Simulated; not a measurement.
`C[S][Sn][F]` + H₂S → `[F][Sn][SH]` + CH₃SH at 700 K and 1 bar (ligand exchange at the Sn–S bond).

Isolated molecules relaxed with PBE0-D4/def2-TZVP; ΔE leaves out vibrations. CBS: MP2 limit from def2 TZ/QZ plus the TZ coupled-cluster correction, frozen cores. This one scheme is used for every species. Elements past krypton have def2 core potentials. For Sn outer-core shells are correlated without core-valence functions, which leaves a few kJ/mol of doubt a bond. Each species was taken in one conformer, which may not be the lowest.

| species | CCSD(T)/CBS energy (Eh) | H − E (kJ/mol) | S (J/(mol·K)) |
| --- | --- | --- | --- |
| `C[S][Sn][F]` | -751.53065 | 166.4 | 428.8 |
| H₂S | -398.97279 | 64.8 | 236.9 |
| `[F][Sn][SH]` | -712.27458 | 70.5 | 366.4 |
| CH₃SH | -438.22835 | 160.2 | 309.0 |

H − E and S are ideal-gas, rigid-rotor, harmonic terms from PBE0-D4/def2-TZVP, for one conformer and one mirror image of each species. 1 Eh = 2625.50 kJ/mol, R = 8.31446 J/(mol·K).

Question: By hand: ΔE, ΔH, ΔS and ΔG.

Answer: ΔE = (-712.27458) + (-438.22835) − (-751.53065) − (-398.97279) = 0.00051 Eh = 1.3 kJ/mol. Δ(H − E) = 70.5 + 160.2 − 166.4 − 64.8 = -0.5, so ΔH = 0.8 kJ/mol. ΔS = 366.4 + 309.0 − 428.8 − 236.9 = 9.7 J/(mol·K). ΔG = 0.8 − 700 × (9.7)/1000 = -6.0 kJ/mol.

Question: By hand: the equilibrium constant, and the temperature at which ΔG would vanish if ΔH and ΔS stayed fixed.

Answer: log₁₀ K = −ΔG/(RT ln 10) = 0.4. ΔG = 0 at ΔH/ΔS = 82 K, though so small a ΔH makes that figure unsure.

TΔS isn't small against ΔH here. A doubt of 5 kJ/mol in ΔE shifts log₁₀ K by 0.4 here. Other conformers and mirror images would add mixing entropy, several J/(mol·K) or more a flexible species. These are equilibria of isolated gas molecules and say nothing of rates. Largest T1 diagnostic: 0.016 (customary marks: 0.02 for closed shells, 0.045 for open ones).

Wall-clock times of runs on species here (3 to 7 atoms): PBE0-D4/def2-TZVP relaxation (4 runs), 0.6 to 37 s each; PBE0-D4/def2-TZVP vibrational analysis (4 runs), 2.9 s to 2.3 min each. They ran on 2 to 4 threads of AMD EPYC 9R45 or Intel Xeon 6975P-C (where recorded). Some hosts were shared, so the times are rough. The program was a development build.
